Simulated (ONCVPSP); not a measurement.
# terbium (Tb): ONCV pseudisation with LDA (Perdew-Wang 92), scalar-relativistic reference atom.

The input file (ONCVPSP 4.0.1):

```
# ATOM AND REFERENCE CONFIGURATION
# atsym  z   nc   nv     iexc    psfile
  Tb 65.00    9    4  -001012      upf
#
#   n    l    f
    1    0    2.00
    2    0    2.00
    2    1    6.00
    3    0    2.00
    3    1    6.00
    3    2   10.00
    4    0    2.00
    4    1    6.00
    4    2   10.00
    4    3    9.00
    5    0    2.00
    5    1    6.00
    6    0    2.00
#
# PSEUDOPOTENTIAL AND OPTIMIZATION
# lmax
    3
#
#   l,   rc,      ep,       ncon, nbas, qcut
    0    1.95    0.00    3    7    6.20
    1    2.15    0.00    4    8    7.60
    2    1.70    0.36    4    9    5.40
    3    0.95    0.00    4    9   18.20
#
# LOCAL POTENTIAL
# lloc, lpopt,  rc(5),   dvloc0
    4    5    0.80    0.00
#
# VANDERBILT-KLEINMAN-BYLANDER PROJECTORs
# l, nproj, debl
    0    2    3.50
    1    3    0.60
    2    1    1.70
    3    2    1.60
#
# MODEL CORE CHARGE
# icmod, fcfact, rcfact
    0    0.00    0.00
#
# LOG DERIVATIVE ANALYSIS
# epsh1, epsh2, depsh
   -3.00    5.00    0.02
#
# OUTPUT GRID
# rlmax, drl
    6.00    0.01
#
# TEST CONFIGURATIONS
# ncnf
    4
# nvcnf
#   n    l    f
    4
    4    3    9.00
    5    0    2.00
    5    1    6.00
    6    0    1.00
#
    4
    4    3    9.00
    5    0    2.00
    5    1    6.00
    6    0    0.00
#
    4
    4    3    8.00
    5    0    2.00
    5    1    6.00
    6    0    0.00
#
    5
    4    3    9.00
    5    0    2.00
    5    1    6.00
    6    0    1.00
    6    1    1.00
#
```

Command:

```bash
oncvpsp.x < Tb.dat > Tb.out
```

The program printed (shortened: citation, most of the input echo, consistency checks and plot data are left out):

```
ONCVPSP  (Optimized Norm-Conservinng Vanderbilt PSeudopotential)
scalar-relativistic version 4.0.1

LXC   Exchange
LXC     Slater exchange (LDA)
LXC     [1] P. A. M. Dirac,  Math. Proc. Cambridge Philos. Soc. 26, 376 (1930)
LXC   Correlation
LXC     Perdew & Wang (LDA)

sratom123: lschfb convergence ERROR n,l,iter=   4   3   4
```

The run stopped because the all-electron bound-state solver failed for one shell.

The run took about 0.07 s on one core of a shared server CPU.
